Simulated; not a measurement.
A set of 12 reactions (group exchange), with CCSD(T)/CBS values in kJ/mol:

```json
{"reaction": "`CC(=O)[O][GeH3]` + `C[SiH3]` → `C[SiH2][GeH3]` + `CC(=O)O`", "ΔE": "15.9"}
{"reaction": "`N[SiH2]O[SiH2]N` + `CC(N)O` → `C[SiH2]O[SiH2]N` + `NC(N)O`", "ΔE": "72.8"}
{"reaction": "`O[SiH](O)O[SiH](F)F` + `C[SiH](Cl)Cl` → `O[SiH](O)C[SiH](Cl)Cl` + `O[SiH](F)F`", "ΔE": "116.2"}
{"reaction": "`NC#C[SiH2][SiH3]` + `[CH2]1[S][GeH2]1` → `[SiH3][CH]1[S][GeH2]1` + `NC#C[SiH3]`", "ΔE": "-11.5"}
{"reaction": "`BSC(O)OC` + `N[BH][GeH3]` → `[BH2][GeH2][BH]N` + `COC(O)S`", "ΔE": "116.4"}
{"reaction": "`COB([SiH3])Cl` + CH₄ → `CB([SiH3])Cl` + CH₃OH", "ΔE": "145.1"}
{"reaction": "`CC1=[C]([AlH2])N1` + `C=NO` → `C=[N][AlH2]` + `CC1=C(O)N1`", "ΔE": "-122.6"}
{"reaction": "`BCBS` + `C#CC` → `BCBCC#C` + H₂S", "ΔE": "91.8"}
{"reaction": "`[CH3][Hf]([F])([F])[F]` + `COC(Cl)I` → `[F][Hf]([F])([F])[I]` + `COC(C)Cl`", "ΔE": "-219.3"}
{"reaction": "`[SiH3]OB(Cl)Br` + `CCC(=O)O` → `CCB(Cl)Br` + `O=C(O)O[SiH3]`", "ΔE": "121.1"}
{"reaction": "`BC#N` + CH₃OH → `BCO` + `C#N`", "ΔE": "46.3"}
{"reaction": "`C[N]([AlH2])[AlH2]` + `BC(C)F` → `CBC(C)F` + `[AlH2][NH][AlH2]`", "ΔE": "-114.4"}
```

Computed with an electronic-structure code on PBE0-D4/def2-TZVP structures; ΔE is electronic, products minus reactants. CBS: MP2 limit from def2 TZ/QZ plus the TZ coupled-cluster correction, frozen cores. This one scheme is used for every species. Functionals use def2-TZVPP. B3LYP here is the variant with VWN-RPA as its local correlation; programs differ in this. Elements past krypton have def2 core potentials. For Br, Ge, Hf, I outer-core shells are correlated without core-valence functions, which leaves a few kJ/mol of doubt a bond. Scalar relativity is left out up to krypton. Each species was taken in one conformer, which may not be the lowest. Close contacts that the SMILES don't draw, and that count in the energies: O···B 1.68 Å in `BCO`.

Question: Give the mean, mean absolute and largest difference (level minus CCSD(T)/CBS, kJ/mol) for: PBE-D4, ωB97X-V, B2PLYP, PBE, r2SCAN, PBE0, B3LYP, HF/def2-TZVPP, SCS-MP2/def2-TZVPP, CCSD(T)/def2-TZVPP, HF/def2-QZVPP, MP2/def2-QZVPP, MP2/CBS(def2), CCSD/CBS(def2). (An estimate is asked.)

Answer: The calculation gave: 
```tsv
level	mean	mean absolute	largest
PBE-D4	-3.8	11.6	-32.3
ωB97X-V	-0.6	3.0	-6.8
B2PLYP	2.7	4.6	10.9
PBE	-3.1	10.5	-25.2
r2SCAN	-1.9	6.4	-19.3
PBE0	-3.7	7.4	16.1
B3LYP	4.0	5.4	16.4
HF/def2-TZVPP	8.9	19.7	76.6
SCS-MP2/def2-TZVPP	2.0	5.2	13.4
CCSD(T)/def2-TZVPP	0.0	2.2	-5.4
HF/def2-QZVPP	9.4	20.4	75.1
MP2/def2-QZVPP	-1.4	4.3	-9.3
MP2/CBS(def2)	-1.6	3.9	-9.1
CCSD/CBS(def2)	0.9	3.5	13.4
```

The largest T1 diagnostic in the set is 0.016, for `[CH3][Hf]([F])([F])[F]` (customary mark 0.02).

CCSD(T)/CBS is a level of theory with its own doubt, and the functionals carry their triple-zeta basis error, so these figures describe this set and don't rank the functionals.

Wall times of runs on species here (3 to 14 atoms): PBE0-D4/def2-TZVPP single point (47 runs), 0.25 to 13 s each on 2 to 4 threads, plus one NVIDIA H100 GPU for 3 of the runs; PBE-D4/def2-TZVPP single point (47 runs), 0.2 to 14 s each on 2 to 4 threads, plus one NVIDIA H100 GPU for 3 of the runs; MP2/def2-QZVPP single point (38 runs), 6.5 to 55 s each on 2 to 4 threads, plus one NVIDIA H100 GPU for 3 of the runs; PBE0-D4/def2-TZVP relaxation (47 runs), 0.6 s to 5.3 min each on 2 to 4 threads, plus one NVIDIA H100 GPU for 4 of the runs; CCSD(T)/def2-TZVPP single point (47 runs), 0.3 s to 15 min each on 2 to 4 threads, plus one NVIDIA H100 GPU for 4 of the runs; PBE0-D4/def2-TZVP vibrational analysis (38 runs), 1.7 s to 7.9 min each on 2 to 4 threads, plus one NVIDIA H100 GPU for one of the runs. They ran on various AMD EPYC, Arm Neoverse and Intel Xeon processors (where recorded). Some hosts and some GPUs were shared, and the program was a development build.
